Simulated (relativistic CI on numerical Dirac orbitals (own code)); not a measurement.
## Line list: Electric-dipole lines, Cn⁴⁵⁺

These numbers are calculated, not measured: Dirac-Coulomb-Breit CI, KLI orbitals optimised for each configuration, model QED, unscaled Slater integrals (own radial code, finite nucleus).

Configurations in the expansion (outside the closed core [Kr] 4d10): 4f¹⁴5s²5p⁵, 4f¹⁴5s²5p⁴5d, 4f¹⁴5s5p⁶, 4f¹⁴5s²5p⁴5f, 4f¹⁴5s5p⁵5d, 4f¹⁴5s²5p⁴5g, 4f¹⁴5s5p⁵5f, 4f¹⁴5s²5p³5d5f, 4f¹⁴5s5p⁵5g, 4f¹⁴5s²5p⁴6s, 4f¹³5s²5p⁶, 4f¹⁴5s5p⁴5d², 4f¹⁴5p⁶5d. Double excitations out of closed p, d and f shells are left out; levels of such configurations are missing from the list, as are those of other unlisted configurations, and high levels can miss mixing partners.

```
λ vac (nm)                      Lower                        Upper   A (s⁻¹)  log gf  S velocity/length
    2.3368      4f¹⁴5s²5p⁵ ²P°3/2 [1]      4f¹⁴5s²5p⁴6s ²P3/2 [43]  8.93e+12    0.47               0.92
    2.8034      4f¹⁴5s²5p⁵ ²P°3/2 [1]      4f¹⁴5s²5p⁴5d ²P3/2 [30]  8.59e+12    0.61               0.86
    2.8054      4f¹⁴5s²5p⁵ ²P°3/2 [1]      4f¹⁴5s²5p⁴5d ²S1/2 [29]  1.23e+13    0.46               0.90
    2.8073      4f¹⁴5s²5p⁵ ²P°3/2 [1]      4f¹⁴5s²5p⁴5d ²D5/2 [28]  8.94e+12    0.80               0.90
    3.1203     4f¹⁴5s²5p⁴5d ⁴D5/2 [3]      4f¹⁴5s5p⁵5d ²D°3/2 [51]  3.64e+12    0.33               1.05
    3.1231     4f¹⁴5s²5p⁴5d ⁴F9/2 [8]      4f¹⁴5s5p⁵5d ²F°7/2 [72]  4.14e+12    0.68               1.07
    3.1345     4f¹⁴5s²5p⁴5d ²F7/2 [5]      4f¹⁴5s5p⁵5d ²F°5/2 [50]  5.09e+12    0.65               1.07
    3.1855    4f¹⁴5s²5p⁴5d ²D5/2 [10]      4f¹⁴5s5p⁵5d ²D°5/2 [79]  4.43e+12    0.61               1.09
    3.2165     4f¹⁴5s²5p⁴5d ²F7/2 [7]      4f¹⁴5s5p⁵5d ²D°5/2 [61]  2.98e+12    0.44               1.10
    3.2286     4f¹⁴5s²5p⁴5d ⁴D5/2 [3]      4f¹⁴5s5p⁵5d ⁴D°5/2 [47]  2.57e+12    0.38               1.06
    3.2355     4f¹⁴5s²5p⁴5d ²F7/2 [5]      4f¹⁴5s5p⁵5d ⁴F°7/2 [48]  3.00e+12    0.58               1.10
    3.2748     4f¹⁴5s²5p⁴5d ⁴F9/2 [8]      4f¹⁴5s5p⁵5d ⁴F°9/2 [54]  2.77e+12    0.65               1.11
    4.7658     4f¹⁴5s²5p⁴5d ²F7/2 [5]     4f¹⁴5s²5p⁴5f ²G°9/2 [21]  1.68e+12    0.76               1.13
    4.7705     4f¹⁴5s²5p⁴5d ⁴D3/2 [2]     4f¹⁴5s²5p⁴5f ²F°5/2 [16]  8.71e+11    0.25               1.07
    4.7717     4f¹⁴5s²5p⁴5d ⁴D5/2 [3]     4f¹⁴5s²5p⁴5f ⁴F°7/2 [19]  1.16e+12    0.50               1.10
    4.7749     4f¹⁴5s²5p⁴5d ²D3/2 [6]     4f¹⁴5s²5p⁴5f ²F°5/2 [24]  1.37e+12    0.45               1.09
    5.1316   4f¹⁴5s²5p⁴5f ²G°9/2 [21]  4f¹⁴5s²5p³5d5f ²H11/2 [138]  1.29e+12    0.78               0.74
    5.2517   4f¹⁴5s²5p⁴5f ²G°9/2 [21]  4f¹⁴5s²5p³5d5f ⁴G11/2 [132]  1.84e+12    0.96               0.76
    5.2743   4f¹⁴5s²5p⁴5f ²F°7/2 [31]   4f¹⁴5s²5p³5d5f ²G9/2 [144]  2.01e+12    0.92               0.71
    5.3472   4f¹⁴5s²5p⁴5f ⁴F°7/2 [19]   4f¹⁴5s²5p³5d5f ⁴F9/2 [127]  1.58e+12    0.83               0.77
    5.3692  4f¹⁴5s²5p⁴5f ⁴G°11/2 [26]  4f¹⁴5s²5p³5d5f ⁴H13/2 [136]  2.21e+12    1.13               0.76
    5.3959     4f¹⁴5s²5p⁵ ²P°1/2 [13]      4f¹⁴5s²5p⁴5d ²D3/2 [40]  2.44e+12    0.63               0.80
    5.3984     4f¹⁴5s²5p⁴5d ⁴F9/2 [8]    4f¹⁴5s²5p⁴5f ⁴G°11/2 [26]  1.31e+12    0.84               1.13
    5.4003     4f¹⁴5s²5p⁴5d ²F7/2 [7]     4f¹⁴5s²5p⁴5f ²G°9/2 [25]  1.11e+12    0.68               1.11
    5.4049    4f¹⁴5s²5p⁴5d ²D5/2 [10]     4f¹⁴5s²5p⁴5f ²F°7/2 [33]  9.92e+11    0.54               1.10
    5.4300   4f¹⁴5s²5p⁴5f ²F°5/2 [16]   4f¹⁴5s²5p³5d5f ²F7/2 [118]  1.41e+12    0.70               0.78
    5.4324      4f¹⁴5s²5p⁵ ²P°3/2 [1]      4f¹⁴5s²5p⁴5d ²D5/2 [12]  2.19e+12    0.77               0.82
    5.5251      4f¹⁴5s²5p⁵ ²P°3/2 [1]      4f¹⁴5s²5p⁴5d ²P3/2 [11]  1.54e+12    0.45               0.74
    5.6057   4f¹⁴5s²5p⁴5f ²F°7/2 [33]   4f¹⁴5s²5p³5d5f ²G9/2 [140]  1.59e+12    0.87               0.79
    5.6944   4f¹⁴5s²5p⁴5f ²G°9/2 [25]  4f¹⁴5s²5p³5d5f ⁴G11/2 [122]  1.08e+12    0.80               0.83
```

Terms are leading LS components. Brackets give the number of a level in order of energy, since labels repeat. The list gives strong lines, with weight on those to low levels, among the lowest 200 of 748 levels, so that lines to higher ones, which can be the strongest, are missing. Levels whose partners in the same complex of configurations lie outside the list can be far off, and so can their lines. Rates are taken at the computed energies, electric ones in the length gauge. A velocity-to-length ratio far from 1 marks an uncertain rate.

At this charge energies of transitions that change n are usually good to better than 1 %, and those within a shell (Δn = 0) to a few per cent.

(1) From the table, what is the radiative lifetime of 4f¹⁴5s²5p⁴6s ²P3/2?

## Answers

(1) The listed rates from this level add up to about 8.93e+12 s⁻¹, 100 % of its decay; with all channels τ = 1.12e-13 s.

LS names give the leading component of a level, which can be under half, so a name can repeat, a term be missing and a line seem to break the LS rules.

The calculation behind this took 0.94 s of wall time on one thread of Arm Neoverse V2. The host was shared with other jobs, which can slow a run.
